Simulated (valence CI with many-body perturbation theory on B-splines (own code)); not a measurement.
# Sensitivity of CI+MBPT for Hs⁷⁵⁺

Computed by relativistic CI+MBPT: five valence electrons over a frozen Dirac-Fock core [Ar] 3d10, a basis of 6 s, 6 p, 5 d, 3 f, 1 g functions for each j, with the one-electron correlation potential Σ1 (screened to all orders), the two-electron term Σ2, the three-electron term Σ3, Breit, model QED; selected single and double excitations, second order for the rest, scaled by the run's own slope (own B-spline code, finite nucleus).

The last digits are not significant, and no measured levels were compared; by estimate large intervals hold to a few tenths of a per cent, small ones and those within an open d or f shell to about a per cent. Among the levels kept, up to 460 cm⁻¹ of a level comes from second order outside the variational space, and about a tenth of that is noise between levels of different J, which matters for small intervals.

The reference run has the lowest level (4s^2 4p1/2^2 4p3/2) J=3/2 and an ionisation energy of 5977.49 eV. Its largest variational space holds 9999 state functions.

Levels are named by their leading jj configuration (3d3/2^4 stands for four electrons in 3d with j = 3/2), which in mixed levels can hold well under half, so a name can repeat and another be missing. Letters in brackets count levels of one name in rising energy.

Changed runs:
A. averaging of valence orbitals over low configurations on → off
B. scale of Σ1 1 → 0; scale of Σ2 1 → 0; three-electron term on → off
C. three-electron term on → off; scale of Σ1 1 → 0
D. scale of Σ2 1 → -1 (bad on purpose)

Excitation energies of the reference run in cm⁻¹, and shifts in cm⁻¹:

```
                             Level  Reference        A       B      C       D
        (4s^2 4p1/2^2 4d3/2) J=3/2    2279390      +60   +6319  +3629   +5384
        (4s^2 4p1/2^2 4d5/2) J=5/2    3531850      +66   +8928  +1533  +14766
        (4s^2 4p1/2^2 4f5/2) J=5/2    5964050      +50  +10604  +3978  +13309
        (4s^2 4p1/2 4p3/2^2) J=3/2    6081940     -0.2  -12635  -6774  -11730
        (4s^2 4p1/2 4p3/2^2) J=5/2    6159330     +1.3   -9896  -5805   -8275
        (4s^2 4p1/2 4p3/2^2) J=1/2    6246610      -12  -10514  -6307   -8423
        (4s^2 4p1/2^2 4f7/2) J=7/2    6372330     +103  +10492  +3286  +14390
        (4s 4p1/2^2 4p3/2^2) J=5/2    7706110     +4.2   -9329  -5061   -8576
        (4s 4p1/2^2 4p3/2^2) J=1/2    7917140     -6.2   -5281  -4556   -1533
        (4s 4p1/2^2 4p3/2^2) J=3/2    7929610     +5.1   -3021  -4556   +2894
(4s^2 4p1/2 4p3/2 4d3/2) J=5/2 [a]    8341850      +55   -6836  -3272   -7124
(4s^2 4p1/2 4p3/2 4d3/2) J=3/2 [a]    8356700      +54   -5834  -3291   -5087
            Ionisation energy (eV)    5977.49  +0.0024   -2.05  -1.30   -1.50
```

Time and hardware: 5 timed runs behind this took 31 to 33 s of wall time each (median 32 s), on one thread of Arm Neoverse V2. The hosts were shared, so the times are rough.
